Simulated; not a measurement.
Reactions of GeH$_{6}$O$_{2}$Si (`[OH][GeH2][O][SiH3]`).

Program: an electronic-structure code. Geometries: PBE0-D4/def2-TZVP. ΔE: electronic, gas phase. CCSD(T)/CBS is the MP2 limit (def2-TZVPP, def2-QZVPP) plus CCSD(T) − MP2 in def2-TZVPP, frozen cores. This one scheme is used for every species, atoms too. DFT in def2-TZVPP. No spin–orbit coupling; open shells (•) take unrestricted orbitals. Spin–orbit coupling would lower the free atoms: a little for O, Si; clearly for Ge. def2 core potentials past Kr. For Cd, Ge outer-core shells are correlated without core-valence functions, so the limit isn't a true one: a few kJ/mol of doubt a bond, and 10 to 20 or more in all where bonds break to atoms. Scalar relativity is left out up to krypton. One conformer a species, not always the lowest.

```csv
reaction,B2PLYP (kJ/mol),CCSD(T)/CBS(def2) (kJ/mol)
`[OH][GeH2][O][SiH3]` + H–F → `[OH][GeH2][F]` + `O[SiH3]`,-22,-11
`[OH][GeH2][O][SiH3]` + H–F → `[F][GeH2][O][SiH3]` + H₂O,-33,-29
`[OH][GeH2][O][SiH3]` + H₂O → `[OH][GeH2][OH]` + `O[SiH3]`,17,23
`[OH][GeH2][O][SiH3]` + `[OH][Cd][OH]` → `[OH][Cd][O][SiH3]` + `[OH][GeH2][OH]`,-4,-1
`[OH][GeH2][O][SiH3]` → Ge• + 6 H• + 2 O• + Si•,3225,3291
`[OH][GeH2][O][SiH3]` + `CCl` → `[OH][GeH2][CH2]Cl` + `O[SiH3]`,77,71
`[OH][GeH2][O][SiH3]` + `[SiH3]C#CS` → `[SiH3]C#CS[SiH3]` + `[OH][GeH2][OH]`,47,44
`[OH][GeH2][O][SiH3]` → `[O][GeH2][OH]`• + `[SiH3]`•,531,554
`[OH][GeH2][O][SiH3]` → `O[SiH2][O][GeH3]`,-69,-70
`[OH][GeH2][O][SiH3]` + SiH₄ → `[SiH3][O][GeH2][SiH3]` + H₂O,38,28
```

Largest T1 diagnostic: 0.017, for `[OH][Cd][OH]`.

Wall times of runs on species here (2 to 12 atoms): PBE0-D4/def2-TZVPP single point (18 runs), 0.15 to 21 s each; PBE0-D4/def2-TZVP vibrational analysis (15 runs), 0.8 s to 2 min each. They ran on 2 to 4 threads of various AMD EPYC, Arm Neoverse and Intel Xeon processors (where recorded). Some hosts were shared with other jobs. The program was a development build.
